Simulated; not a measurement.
Species: InO₂ (charge 0, doublet). SMILES: [O][In][O]
Geometry from a B3LYP-D3(BJ)/def2-TZVP optimisation:
```
In
O 1 1.8777
O 1 1.8777 2 180.00
```
Charge 0, spin multiplicity 2.

Property: vertical ionisation energy (to the triplet state of charge +1; each state is the SCF solution reached for its spin; the UHF <S^2> is 1.03 for the doublet (pure: 0.75); for the doublet T1 is 0.069), in eV. Cores are frozen in MP2, double hybrids, RPA and coupled cluster. Open shells: UHF or UKS. Spin-orbit coupling is left out. Frozen are the shells of the preceding noble gas and the d and f shells that filled before the atom's block. Past Kr the def2 sets carry scalar-relativistic core potentials. 

```
level                 program  vertical ionisation energy (eV)
--------------------  -------  -------------------------------
SVWN5/def2-TZVPD      unnamed                            10.51
PBE/def2-TZVPD        unnamed                            10.21
r2SCAN/def2-TZVPD     unnamed                       (withheld)
B3LYP/def2-TZVPD      unnamed                             9.86
PBE0/def2-TZVPD       unnamed                       (withheld)
BHLYP/def2-TZVPD      unnamed                             8.96
CAM-B3LYP/def2-TZVPD  unnamed                             9.55
wB97M-V/def2-TZVPD    unnamed                       (withheld)
wB97X-V/def2-TZVPD    unnamed                             9.35
CCSD/def2-SVPD        unnamed                             9.19
CCSD/def2-TZVPPD      unnamed                       (withheld)
CCSD(T)/def2-SVPD     unnamed                             9.47
CCSD(T)/def2-TZVPPD   unnamed                             9.39
```

Task: What belongs in the gaps?

Result: 
- r2SCAN/def2-TZVPD, vertical ionisation energy (eV): 9.83
- PBE0/def2-TZVPD, vertical ionisation energy (eV): 9.53
- wB97M-V/def2-TZVPD, vertical ionisation energy (eV): 9.40
- CCSD/def2-TZVPPD, vertical ionisation energy (eV): 9.12
